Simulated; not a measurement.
Program: an electronic-structure code. Geometries: PBE0-D4/def2-TZVP. ΔE: electronic, gas phase. CCSD(T)/CBS is the MP2 limit (def2-TZVPP, def2-QZVPP) plus CCSD(T) − MP2 in def2-TZVPP, frozen cores. Functionals use def2-TZVPP. HSE06 is defined as in plane-wave codes. Scalar relativity is left out up to krypton. One conformer a species, not always the lowest.

Consider the ligand exchange at a Zn–N bond: `C[N](C)[Zn][OH]` + `O[SiH3]` → `[OH][Zn][O][SiH3]` + `CNC`.

| level | ΔE (kJ/mol) |
| --- | --- |
| PBE-D4 | -44.1 |
| B97M-V | -58.3 |
| r2SCANh-D4 | -53.1 |
| HSE06-D4 | -50.9 |
| CAM-B3LYP | -56.8 |
| LC-ωPBE | -54.6 |
| CCSD/def2-SVP | -71.1 |
| SCS-MP2/def2-QZVPP | -59.0 |

Q: What does CCSD(T)/CBS give? (Estimate.)

A: the program gave: -56.7 kJ/mol. The listed levels differ from it by 12.6, -1.6, 3.6, 5.8, -0.1, 2.1, -14.4, -2.3 kJ/mol.

Largest T1 diagnostic among the species: 0.016.

In def2-TZVPP, CCSD(T) changes the Hartree–Fock value by +23.4 kJ/mol (the triples alone add +3.7 kJ/mol) and MP2 by +27.1 kJ/mol. From r2SCAN to r2SCAN0 (25 % exact exchange), in def2-TZVPP and without D4, ΔE moves by −4.1 kJ/mol.

CCSD(T)/CBS has its own doubt, a few kJ/mol, so smaller differences from it don't rank the levels.

Wall-clock times of runs on species here (6 to 12 atoms): CCSD(T)/def2-SVP single point (2 runs), 0.4 to 1.4 s each on 2 threads; PBE0-D4/def2-TZVP vibrational analysis (4 runs), 22 s to 3.8 min each on 2 to 4 threads. They ran on Arm Neoverse V1 or Arm Neoverse V2 (where recorded). Some hosts were shared with other jobs. The program was a development build.
